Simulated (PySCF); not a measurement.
# Ionisation energy of Mt¹⁰⁴⁺ by level of theory

Mt¹⁰⁴⁺ [He] 2s2 2p1 (2P) → Mt¹⁰⁵⁺ [He] 2s2 (1S), as a difference of total energies. All numbers are calculated (PySCF 2.14, scalar relativity by spin-free X2C-1e, in an even-tempered Gaussian basis (17 s from 110 bohr⁻², ratio 2.2; 14 p from 140 bohr⁻², ratio 2.2; 5 d from 500 bohr⁻², ratio 2.4; 5 f from 760 bohr⁻², ratio 2.4; 4 g from 1100 bohr⁻², ratio 2.4)). Correlated levels: nothing frozen; virtual orbitals above 40 to 60 times the deepest correlated orbital energy dropped. The calculations carry no spin-orbit coupling.

```
                 method  ionisation energy (eV)
                    UHF                 42085.3
                    LDA                 42066.4
                    PBE                 42089.5
                   PBE0                 42088.7
                 r2SCAN                 42095.9
                   TPSS                 42098.7
                 revPBE                 42089.2
    MP2 (all electrons)                 42085.9
SCS-MP2 (all electrons)                 42085.8
```

A first-order spin-orbit estimate (lowest level to lowest level, LS coupling) adds 5315.9 eV.

For this ion Breit and QED terms and the two-electron picture change, all absent here, outweigh the differences among the correlated methods.

First order in ζ underestimates the shift of j = l − 1/2 levels at high Z.

For comparison: 49400 ± 600 eV (theoretical estimate listed by NIST; NIST Atomic Spectra Database, ionization energies).
